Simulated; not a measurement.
Compare A (`OB[CH2][AlH2]`) with its isomer B (`B[O][AlH][CH3]`).

Isolated molecules relaxed with PBE0-D4/def2-TZVP; ΔE leaves out vibrations. CBS: MP2 limit from def2 TZ/QZ plus the TZ coupled-cluster correction, frozen cores. Functionals use def2-TZVPP. B3LYP here is the variant with VWN-RPA as its local correlation; programs differ in this. One conformer a species, not always the lowest.

(1) Which isomer does CCSD(T)/CBS put lower? Give the gap. (Estimate.)

(2) Give E(B) − E(A) in kJ/mol with B3LYP-D4, r2SCAN-D4, BLYP-D4, B3LYP, CCSD(T)/def2-SVP, CCSD/def2-TZVPP, HF/def2-TZVPP. (Estimate.)

(3) Does the order hold for the free energy at 298.15 K (harmonic terms from PBE0-D4)? (Best estimate.)

Largest T1 diagnostic: 0.013.

Results:

(1) Computed: B, by 116.3 kJ/mol.

(2) The program gave: B3LYP-D4 -120.4, r2SCAN-D4 -114.0, BLYP-D4 -119.1, B3LYP -122.8, CCSD(T)/def2-SVP -109.2, CCSD/def2-TZVPP -117.6, HF/def2-TZVPP -132.4. None reverses the order clearly.

(3) Computed: Yes: G(B) − G(A) = -119.5 kJ/mol, for one conformer each. Modes under 60 cm⁻¹, often nearly free rotors, make the harmonic entropy too high.

From BLYP to BHLYP (50 % exact exchange), in def2-TZVPP and without D4, E(B) − E(A) moves by −3.8 kJ/mol. In def2-TZVPP, CCSD(T) changes the Hartree–Fock value by +17.5 kJ/mol (the triples alone add +2.7 kJ/mol) and MP2 changes it by +15.1 kJ/mol.

Wall-clock times of runs on species here (10 atoms): BLYP-D4/def2-TZVPP single point (2 runs), 2.4 to 2.9 s each; PBE0-D4/def2-TZVPP single point (2 runs), 3.3 to 3.6 s each; CCSD(T)/def2-TZVPP single point (2 runs), 82 to 98 s each; PBE0-D4/def2-TZVP vibrational analysis (2 runs), 2.2 to 2.6 min each. They ran on 2 threads of Arm Neoverse V1. The hosts were shared, and the program was a development build.
